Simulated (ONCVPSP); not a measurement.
## Sr ONCV: all-electron and pseudo phase curves

| Quantity | Value |
| --- | --- |
| Element | Sr (Z = 38) |
| Generator | ONCVPSP 4.0.1 |
| Type | optimised norm-conserving Vanderbilt (ONCV) |
| Functional | PBE |
| Relativity | fully relativistic |
| Frozen core | [Ar] 3d10 |
| Valence charge | 10 |
| Reference configuration | 4s2 4p6 5s1 5p1 |
| Partial waves | 4s+5s: rc 2.65 bohr, ncon 4, nbas 9, qcut 5.8 1/bohr, 2 projectors; 4p+5p: rc 2.15 bohr, ncon 5, nbas 10, qcut 6.9 1/bohr, 2 projectors; d scattering state at 0.04 Ha: rc 2.45 bohr, ncon 3, nbas 6, qcut 3.5 1/bohr, 2 projectors, debl 3.2 Ha |
| Local potential | polynomial inside 1.40 bohr (lpopt 2, dvloc0 3 Ha) |
| Core correction | Teter function, fcfact 2.25, rcfact 1.5 |

Open shells are filled in proportion to 2j + 1.

In the d channel the program set the typed energies aside and used 0.050, 3.250 Ha (j = l + 1/2; the other j can differ).

The phase is arctan(r·R′/R) of the radial function R(r), unwrapped; energies in Ha, scanned from -3 to 5 Ha. A pole is an energy at which the radial function vanishes at the test radius. The pseudo phase is shifted by a multiple of π to meet the all-electron one at the reference energy, and phase errors are pseudo minus all-electron; the curves can meet again beyond the range given. Levels narrower than the energy grid can be missing from the lists of poles. Where the grid stepped over a known ghost or core level, its pole and its step of π were put in at the level’s energy.

```
channel  radius (bohr)  reference energy (Ha)  poles, all-electron       poles, pseudo  unbroken range about the reference energy with phases within 0.05 rad  phase error 1 Ha above the reference energy (rad)
      s           2.69                  -0.15          -1.49, 1.76  -1.49, -0.39, 2.17                                                            -0.3 to 2.0                                             +0.033
   p3/2           2.18                  -0.07          -0.40, 4.67         -0.40, 4.57                                                        the whole range                                             -0.000
   p1/2           2.18                  -0.07          -0.48, 4.55         -0.48, 4.46                                                        the whole range                                             -0.000
   d5/2           2.49                   0.05           0.58, 4.20          0.58, 4.19                                                              below 1.7                                             -0.008
   d3/2           2.49                   0.05           0.57, 4.18          0.57, 4.17                                                              below 1.8                                             -0.007
```

Note: ghosts flagged at negative energy: s at -10.5 eV; no localised positive-energy state flagged. A true bound ghost makes a file unfit for plane-wave use.

Phases in the s channel:

| E (Ha) | all-electron | pseudo |
| --- | --- | --- |
| -2.98 | 1.361 | 4.501 |
| -2.76 | 1.346 | 4.486 |
| -2.54 | 1.327 | 4.466 |
| -2.32 | 1.300 | 4.439 |
| -2.10 | 1.258 | 4.396 |
| -1.88 | 1.164 | 4.299 |
| -1.66 | 0.336 | 3.456 |
| -1.44 | -1.649 | 1.490 |
| -1.22 | -1.798 | 1.338 |
| -1.00 | -1.883 | 1.249 |
| -0.78 | -1.977 | 1.150 |
| -0.56 | -2.113 | 0.998 |
| -0.34 | -2.360 | -2.301 |
| -0.12 | -2.871 | -2.870 |
| 0.10 | -3.630 | -3.605 |
| 0.32 | -4.121 | -4.085 |
| 0.54 | -4.355 | -4.320 |
| 0.76 | -4.482 | -4.448 |
| 0.98 | -4.561 | -4.528 |
| 1.20 | -4.617 | -4.582 |
| 1.42 | -4.660 | -4.623 |
| 1.64 | -4.695 | -4.654 |
| 1.86 | -4.727 | -4.681 |
| 2.08 | -4.757 | -4.704 |
| 2.30 | -4.789 | -4.724 |
| 2.52 | -4.824 | -4.744 |
| 2.74 | -4.869 | -4.763 |
| 2.96 | -4.930 | -4.782 |
| 3.18 | -5.028 | -4.803 |
| 3.40 | -5.221 | -4.826 |
| 3.62 | -5.730 | -4.852 |
| 3.84 | -6.770 | -4.885 |
| 4.06 | -7.321 | -4.928 |
| 4.28 | -7.525 | -4.989 |
| 4.50 | -7.625 | -5.084 |
| 4.72 | -7.684 | -5.254 |
| 4.94 | -7.724 | -5.618 |

Run time: the ONCVPSP run behind this took 7.9 s of wall time on one thread (processor not recorded).
